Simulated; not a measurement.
Numerical settings for the plutonium ion Pu+, [Rn] 5f6 7s1. Method: scalar-relativistic Kohn-Sham, PBE, spin-polarised, spherical densities, finite nucleus; open shells are filled with parallel spins first (spin-orbit coupling, left out, can overturn this in heavy ions); Fermi nuclear charge, rms radius 5.8948 fm; computed with a radial shooting solver on a logarithmic mesh with Libxc functionals. The defaults (mesh step 0.008 in ln r, mesh end at 40 bohr or more with all orbitals vanishing there, Anderson mixing 0.5 over 9 steps, residual threshold near 1e-9 with the energy settled to 1e-9 hartree or 1e-11 of itself, here a cap of 65 iterations) give E = -29549.113 hartree and 5f at -9.166 eV in 15 iterations. Run on one thread of a shared host, so times are rough (Intel(R) Xeon(R) 6975P-C): 0.26 s of CPU time, 0.26 s wall, 15 iterations on 2398 mesh points. Changes against that run (0 stands for a change within the tolerance of the run):

setting                    iterations  converged  E (mhartree)  e(5f) (meV)  CPU (s)
mesh step in ln r 0.05             15        yes         +0.46      -0.0559     0.06
mesh step in ln r 0.2               4         no      diverged            -     0.01
mesh step in ln r 0.012            15        yes             0            0     0.18
residual threshold 0.001           11        yes             0       +0.421     0.23
residual threshold 0.01            11        yes             0       +0.421     0.22
mixing 1                           14        yes             0            0     0.26
linear mixing, mixing 0.8          65         no      +8.5e+03    -8.35e+04      1.7
linear mixing, mixing 0.2          65         no             0            0     0.95
mixing history 3                   17        yes             0            0     0.28
iteration cap 2                     2         no          -113    -1.07e+04     0.06

No run marked as converged misses the energy by more than 1 mhartree. A mesh that ends early acts as a hard wall.
